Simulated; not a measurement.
The gradient vanishes at this geometry of [HfH2Cl]+.

```xyz
4

Hf    -0.2120     0.5779    -0.0003
H     -0.8379    -0.3944     1.3776
H     -0.8347    -0.3944    -1.3795
Cl     1.8846    -0.1905     0.0021
```
Charge +1, spin multiplicity 1.

Question: A frequency calculation with PBE-D3(BJ)/def2-TZVP with def2 ECPs, restricted follows. What does it show?

Answer: Minimum. Harmonic wavenumbers (cm⁻¹): 417, 466, 480, 602, 1809, 1826. The finite-difference Hessian keeps the D3 coordination weights fixed. Spin–orbit coupling is left out, which matters for heavy atoms.
